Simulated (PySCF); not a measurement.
The same groups moved round the core (pyridine boryl). All species are isolated molecules in the gas phase. One relaxed conformer stands for each flexible species; it need not be the lowest. Strings in code marks are SMILES.

All values below come from M06-2X/def2-TZVP // B3LYP-D3(BJ)/def2-SVP run with PySCF. All candidates: neutral, multiplicity 1. Excitations are Tamm–Dancoff values on a coarser integration grid. The basis has no diffuse functions, so Rydberg states are missing or too high.

```json
{
 "brightest of the four lowest singlets (TDA)": "5.20 eV",
 "HOMO–LUMO gap": "7.32 eV",
 "LUMO": "-1.46 eV"
}
```

Name which member has these values.
A. `Bc1cccnc1`
B. `Bc1ccccn1`
C. `Bc1ccncc1`

B, `Bc1ccccn1`. The others give `Bc1ccncc1`: 4.82 eV, 7.17 eV, -1.71 eV; `Bc1cccnc1`: 5.25 eV, 7.49 eV, -1.48 eV
